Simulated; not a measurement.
Results of a calculation; reference values are marked as such.
Ti4+, configuration [Ar] (the NIST ground configuration). Level of theory: non-relativistic Kohn-Sham, PBEsol, spin-polarised, spherical densities, point nucleus (a radial shooting solver on a logarithmic mesh with Libxc functionals).

Unscreened Slater integrals over Kohn-Sham orbitals (hartree). They are taken over the spin-up orbitals. Empty in this configuration: 3d.

| integral | value |
|---|---|
| F0(3p,3p) | 0.87678 |
| F2(3p,3p) | 0.44376 |
| F0(3p,3s) | 0.89586 |
| G1(3p,3s) | 0.59782 |
| F0(3p,2p) | 1.1853 |
| F2(3p,2p) | 0.23640 |
| G0(3p,2p) | 0.093664 |
| G2(3p,2p) | 0.097305 |
| F0(3p,2s) | 1.1630 |
| G1(3p,2s) | 0.071973 |
| F0(3p,3d) | 0.83304 |
| F2(3p,3d) | 0.40661 |
| G1(3p,3d) | 0.50263 |
| G3(3p,3d) | 0.30923 |
| F0(3s,3s) | 0.91675 |
| F0(3s,2p) | 1.2155 |
| G1(3s,2p) | 0.10126 |
| F0(3s,2s) | 1.1981 |
| G0(3s,2s) | 0.080960 |
| F0(3s,3d) | 0.85087 |
| G2(3s,3d) | 0.38725 |
| F0(2p,2p) | 3.1417 |
| F2(2p,2p) | 1.4745 |
| F0(2p,2s) | 2.9110 |
| G1(2p,2s) | 1.6929 |
| F0(2p,3d) | 1.0808 |
| F2(2p,3d) | 0.20689 |
| G1(2p,3d) | 0.14989 |
| G3(2p,3d) | 0.084954 |
| F0(2s,2s) | 2.7604 |
| F0(2s,3d) | 1.0765 |
| G2(2s,3d) | 0.13516 |
| F0(3d,3d) | 0.79852 |
| F2(3d,3d) | 0.38593 |
| F4(3d,3d) | 0.24364 |

Cost: the calculation behind this needed 0.08 s on one thread (processor not recorded).
